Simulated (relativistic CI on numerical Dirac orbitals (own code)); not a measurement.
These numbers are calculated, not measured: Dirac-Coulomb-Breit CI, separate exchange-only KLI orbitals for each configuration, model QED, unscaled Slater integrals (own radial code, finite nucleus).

The strongest absorption lines from the ground level of an ion, among the configurations computed and to levels below about 493 eV (vacuum wavelength in nm, gf): 2.5415 (4.1), 2.6214 (4.7), 4.3059 (9.1), 4.3559 (3.2), 4.5368 (4), 5.1063 (2.2), 5.2072 (2.3), 5.3077 (1.9).

(1) Which ion is it?
A. Fl⁴⁶⁺
B. Fl⁴²⁺
C. Fl⁴⁴⁺
D. Sg³⁶⁺

Answers

(1) C. Fl⁴⁴⁺ has 70 electrons and the ground level 5s2 5p6 5d2 3F_2; the strongest line goes to 5s2 5p6 5d 5f 3G°_3. The pattern of lines fixes the number of electrons, and along that sequence the line energies rise steadily with the charge (about as its square where n changes within one kind of shell, about linearly where n is kept but much faster in heavy ions where fine structure, which grows about as Z⁴, sets the gap, and irregularly where shells cross), which fixes Z. Configurations outside the model, such as inner-shell arrays, can give stronger lines. At this charge energies of transitions that change n are usually good to better than 1 %, and those within a shell (Δn = 0) to a few per cent.

LS names give the leading component of a level, which can be under half, so a name can repeat, a term be missing and a line seem to break the LS rules.

Timing: the run behind this took 2.9 s of wall time on one thread of Arm Neoverse N1. The host was shared, so the time is rough.
